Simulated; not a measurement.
Relaxing a trial structure of C4H6AlFO2

The starting geometry of this gas-phase singlet was optimised with GFN2-xTB.

```xyz
14

C    -0.7003    1.0955   -0.4810
C    -0.2926    0.3521   -1.5879
C    -0.4331   -1.1509   -1.7066
C     0.8414   -0.8055   -1.0628
Al   -0.0236   -0.6474    1.6115
F    -1.0529   -1.8852    2.0143
O    -0.9197    0.6066    0.6534
O     1.0171   -0.9496    0.2104
H     0.7676    0.0972    2.6522
H    -0.6961    2.1889   -0.5724
H    -0.0327    0.8941   -2.4845
H    -1.1592   -1.6016   -1.0390
H    -0.4384   -1.5306   -2.7175
H     1.7402   -0.6815   -1.6691
```

Predict what becomes of its bonds when it is optimised with B3LYP/def2-SVP.

A bond breaks, giving a structure given below by its coordinates. Contacts that open: C2–C4 (1.70 → 2.21 Å).

The energy falls by 0.48 eV over 15 steps:

```json
{"step": "1", "E − E(last) (eV)": "0.481"}
{"step": "3", "E − E(last) (eV)": "0.251"}
{"step": "4", "E − E(last) (eV)": "0.203"}
{"step": "6", "E − E(last) (eV)": "0.089"}
{"step": "7", "E − E(last) (eV)": "0.045"}
{"step": "9", "E − E(last) (eV)": "0.007"}
{"step": "10", "E − E(last) (eV)": "0.002"}
{"step": "12", "E − E(last) (eV)": "0.000"}
{"step": "13", "E − E(last) (eV)": "0.000"}
{"step": "15", "E − E(last) (eV)": "0.000"}
```

Final geometry (Å):

```yaml
atoms:
  - { symbol: C, position_ang: [-0.6928, 1.2262, -0.5560] }
  - { symbol: C, position_ang: [-0.5342, 0.4246, -1.6543] }
  - { symbol: C, position_ang: [-0.3543, -1.0802, -1.5439] }
  - { symbol: C, position_ang: [1.0124, -0.9990, -0.9813] }
  - { symbol: Al, position_ang: [-0.0333, -0.5719, 1.5849] }
  - { symbol: F, position_ang: [-1.1201, -1.8561, 1.5051] }
  - { symbol: O, position_ang: [-0.6788, 0.8473, 0.6911] }
  - { symbol: O, position_ang: [1.2602, -0.9550, 0.2457] }
  - { symbol: H, position_ang: [0.6674, -0.2453, 2.9470] }
  - { symbol: H, position_ang: [-0.8457, 2.3056, -0.7145] }
  - { symbol: H, position_ang: [-0.4960, 0.8915, -2.6400] }
  - { symbol: H, position_ang: [-1.0605, -1.5714, -0.8567] }
  - { symbol: H, position_ang: [-0.3711, -1.5584, -2.5314] }
  - { symbol: H, position_ang: [1.8645, -0.8757, -1.6747] }
```

The end wasn't checked by frequencies. Run with an electronic-structure code, 43 s on 4 threads of Arm Neoverse V1, with other jobs on the host.
